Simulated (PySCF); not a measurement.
Isomers of C5H7ClO2Si, mass 161.990 u with the commonest isotopes. Computed with PBE0/pcSseg-1 in PySCF (dipole) on a GFN2-xTB geometry, gas phase. One conformer each, none proved a minimum here; rigid rotors.

Question: Order these by radius of gyration √(Σ m r²/M), largest first.
A. `[CH3:1][O:2][C:3](=[O:4])[C:5]#[C:6][CH2:7][SiH2:8][Cl:9]` with C1–O2–C3–O4 -1°, C6–C7–Si8–Cl9 59°
B. `[O:1]=[C:2]=[C:3]([CH:4]=[O:5])[C@H:6]([SiH3:7])[CH2:8][Cl:9]` with C2–C3–C4–O5 178°, C2–C3–C6–Si7 -165°, C3–C6–C8–Cl9 -59°
C. `[O:1]=[CH:2][O:3][C@H:4]1[CH:5]=[C:6]1[SiH2:7][CH2:8][Cl:9]` with O1–C2–O3–C4 -2°, C2–O3–C4–C5 -81°, C5–C6–Si7–C8 -76°, C6–Si7–C8–Cl9 -58°
D. `[O:1]=[C:2]1[CH2:3][CH:4]=[CH:5][O:6][Si@@H:7]1[CH2:8][Cl:9]` with O6–Si7–C8–Cl9 -67°, O1–C2–C3–C4 140°, C2–C3–C4–C5 32°, C4–C5–O6–Si7 -18°, C5–O6–Si7–C8 124°
E. `[O:1]=[C:2]([OH:3])[C@H:4]1[CH:5]=[C:6]1[SiH2:7][CH2:8][Cl:9]` with O1–C2–O3–H -2°, O1–C2–C4–C5 -33°, C5–C6–Si7–C8 118°, C6–Si7–C8–Cl9 66°
F. `[O:1]=[C:2]1[CH2:3][CH:4]=[CH:5][O:6][C@@H:7]1[SiH2:8][Cl:9]` with O6–C7–Si8–Cl9 -64°, O1–C2–C3–C4 160°, C2–C3–C4–C5 13°, C4–C5–O6–C7 -1°, C5–O6–C7–Si8 110°

Answer: A (2.879 Å), C (2.405 Å), B (2.250 Å), E (2.177 Å), D (2.104 Å), F (2.047 Å).

Question: Order these by rotational constant A, smallest first.
A. `[O:1]=[CH:2][O:3][C@H:4]1[CH:5]=[C:6]1[SiH2:7][CH2:8][Cl:9]` with O1–C2–O3–C4 -2°, C2–O3–C4–C5 -81°, C5–C6–Si7–C8 -76°, C6–Si7–C8–Cl9 -58°
B. `[O:1]=[C:2]([OH:3])[C@H:4]1[CH:5]=[C:6]1[SiH2:7][CH2:8][Cl:9]` with O1–C2–O3–H -2°, O1–C2–C4–C5 -33°, C5–C6–Si7–C8 118°, C6–Si7–C8–Cl9 66°
C. `[CH3:1][O:2][C:3](=[O:4])[C:5]#[C:6][CH2:7][SiH2:8][Cl:9]` with C1–O2–C3–O4 -1°, C6–C7–Si8–Cl9 59°
D. `[O:1]=[C:2]1[CH2:3][CH:4]=[CH:5][O:6][Si@@H:7]1[CH2:8][Cl:9]` with O6–Si7–C8–Cl9 -67°, O1–C2–C3–C4 140°, C2–C3–C4–C5 32°, C4–C5–O6–Si7 -18°, C5–O6–Si7–C8 124°
E. `[O:1]=[C:2]1[CH2:3][CH:4]=[CH:5][O:6][C@@H:7]1[SiH2:8][Cl:9]` with O6–C7–Si8–Cl9 -64°, O1–C2–C3–C4 160°, C2–C3–C4–C5 13°, C4–C5–O6–C7 -1°, C5–O6–C7–Si8 110°
F. `[O:1]=[C:2]=[C:3]([CH:4]=[O:5])[C@H:6]([SiH3:7])[CH2:8][Cl:9]` with C2–C3–C4–O5 178°, C2–C3–C6–Si7 -165°, C3–C6–C8–Cl9 -59°

Answer: B (1430 MHz), D (1488 MHz), E (1536 MHz), F (1611 MHz), A (2336 MHz), C (2422 MHz).

Question: Order these by out-of-plane moment Σ m c² = (Ia + Ib − Ic)/2, smallest first.
A. `[O:1]=[C:2]1[CH2:3][CH:4]=[CH:5][O:6][C@@H:7]1[SiH2:8][Cl:9]` with O6–C7–Si8–Cl9 -64°, O1–C2–C3–C4 160°, C2–C3–C4–C5 13°, C4–C5–O6–C7 -1°, C5–O6–C7–Si8 110°
B. `[CH3:1][O:2][C:3](=[O:4])[C:5]#[C:6][CH2:7][SiH2:8][Cl:9]` with C1–O2–C3–O4 -1°, C6–C7–Si8–Cl9 59°
C. `[O:1]=[C:2]1[CH2:3][CH:4]=[CH:5][O:6][Si@@H:7]1[CH2:8][Cl:9]` with O6–Si7–C8–Cl9 -67°, O1–C2–C3–C4 140°, C2–C3–C4–C5 32°, C4–C5–O6–Si7 -18°, C5–O6–Si7–C8 124°
D. `[O:1]=[C:2]([OH:3])[C@H:4]1[CH:5]=[C:6]1[SiH2:7][CH2:8][Cl:9]` with O1–C2–O3–H -2°, O1–C2–C4–C5 -33°, C5–C6–Si7–C8 118°, C6–Si7–C8–Cl9 66°
E. `[O:1]=[C:2]=[C:3]([CH:4]=[O:5])[C@H:6]([SiH3:7])[CH2:8][Cl:9]` with C2–C3–C4–O5 178°, C2–C3–C6–Si7 -165°, C3–C6–C8–Cl9 -59°
F. `[O:1]=[CH:2][O:3][C@H:4]1[CH:5]=[C:6]1[SiH2:7][CH2:8][Cl:9]` with O1–C2–O3–C4 -2°, C2–O3–C4–C5 -81°, C5–C6–Si7–C8 -76°, C6–Si7–C8–Cl9 -58°

Answer: E (48.53 u·Å²), F (50.37 u·Å²), B (64.07 u·Å²), D (65.13 u·Å²), A (127.46 u·Å²), C (137.27 u·Å²).

```tsv
SMILES	point group	Ia (u·Å²)	Ib (u·Å²)	Ic (u·Å²)	κ	μa (D)	μb (D)	μc (D)
COC(=O)C#CC[SiH2]Cl	C1	208.62	1197.99	1278.47	-0.97	0.94	2.91	1.36
O=C(O)[C@H]1C=C1[SiH2]CCl	C1	353.47	479.10	702.31	-0.06	0.40	1.56	0.05
O=CO[C@H]1C=C1[SiH2]CCl	C1	216.33	771.13	886.73	-0.90	1.31	0.20	1.47
O=C=C(C=O)[C@H]([SiH3])CCl	C1	313.74	554.84	771.53	-0.46	0.51	1.04	0.16
O=C1CC=CO[Si@@H]1CCl	C1	339.61	514.48	579.55	-0.64	0.02	1.71	0.65
O=C1CC=CO[C@@H]1[SiH2]Cl	C1	329.00	476.94	551.02	-0.54	0.29	1.29	0.59
```

Cost: 6 timed runs behind this (PBE0/pcSseg-1 NMR shielding; inputs of 16 atoms) took 49 to 83 s of wall time each (median 69 s), on one thread of Arm Neoverse N1 or Intel Xeon Platinum 8259CL. The hosts were shared with other jobs, which can slow a run.
